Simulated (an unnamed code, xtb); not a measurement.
C5H3Cl2F: which of two isomers lies lower

Structure a: `C=CC#CC(F)(Cl)Cl`, a singlet. Structure b: `F/C(Cl)=C1\CC=C1Cl`, a singlet. Both are isolated molecules in the gas phase, relaxed with B3LYP/def2-SVP.

a (Å):

```xyz
11

C    -0.9212    4.0386   -1.4094
C    -0.3062    2.9461   -0.9248
C    -0.8839    2.0491    0.0180
C    -1.3525    1.2675    0.8225
C    -1.9114    0.3347    1.7813
Cl   -2.2950    1.1770    3.3328
Cl   -3.4156   -0.4206    1.1251
F    -1.0428   -0.6598    2.0601
H    -0.4185    4.6854   -2.1323
H    -1.9329    4.3128   -1.0995
H     0.7097    2.7001   -1.2569
```

b (Å):

```csv
atom,x (Å),y (Å),z (Å)
C,-1.4059,2.3918,-1.5214
C,-1.2999,2.1644,-0.2116
C,-0.9247,0.9265,0.6170
C,-1.1432,1.8367,1.8267
C,-1.4663,2.8951,1.0476
Cl,-1.8529,3.8963,-2.2379
Cl,-1.9148,4.5220,1.3773
F,-1.1652,1.4379,-2.4180
H,-1.6249,0.0799,0.5201
H,0.1075,0.5687,0.4656
H,-1.0658,1.6822,2.9022
```

Task: Which of the two would you expect CCSD(T)/def2-SVP + ΔMP2/def2-TZVPP electronic energies to favour?

Result: Structure b; the calculation gives E(b) − E(a) = −45.9 kJ/mol.

The same difference at several levels:

```tsv
level	geometry	E(b) − E(a) (kJ/mol)	departure from the last row (kJ/mol)	job, with rough time for the two
GFN2-xTB	GFN2-xTB	−84.7	−38.8	optimisation
HF/STO-3G	GFN2-xTB	−80.1	−34.2	single point, 0.44 s
r2SCAN-D4/def2-SVP	GFN2-xTB	−65.9	−20.0	single point, 4.2 s
B3LYP/def2-SVP	B3LYP/def2-SVP	−47.0	−1.2	optimisation, 90 s
HF/def2-SVP	B3LYP/def2-SVP	−33.5	+12.4	part of the CCSD(T) run
MP2/def2-SVP	B3LYP/def2-SVP	−42.3	+3.6	part of the CCSD(T) run
CCSD(T)/def2-SVP	B3LYP/def2-SVP	−44.5	+1.4	single point
CCSD(T)/def2-SVP + ΔMP2/def2-TZVPP	B3LYP/def2-SVP	−45.9		single point, 74 s
```

As drawn, b has 1 C=C, 1 C–C in place of 1 C≡C. Structure a has no ring, b a 4-membered ring.

None of the levels shown reverses the order. The largest departure from CCSD(T)/def2-SVP + ΔMP2/def2-TZVPP is that of GFN2-xTB, 38.8 kJ/mol. The last row adds to CCSD(T) the change of the MP2 difference between the two basis sets, here −1.4 kJ/mol.

With thermal terms from frequencies at re-optimised GFN2-xTB minima (ideal gas, soft modes damped towards free rotors, one conformer each, 298.15 K, 1 atm): on the last row, ΔE + ΔZPE = −37.8, ΔH = −41.5, ΔG = −32.7 kJ/mol.

The correlated steps freeze 16 core orbitals. Run with the unnamed code, xtb 6.7.1; the last row on 4 threads of Arm Neoverse V1 on a shared host.

Wall-clock times with 11 atoms in the input: unnamed code (10 runs), 0.22 to 77 s each. They ran on 4 threads of Arm Neoverse V1. The machines were shared, and the unnamed code was a development build.
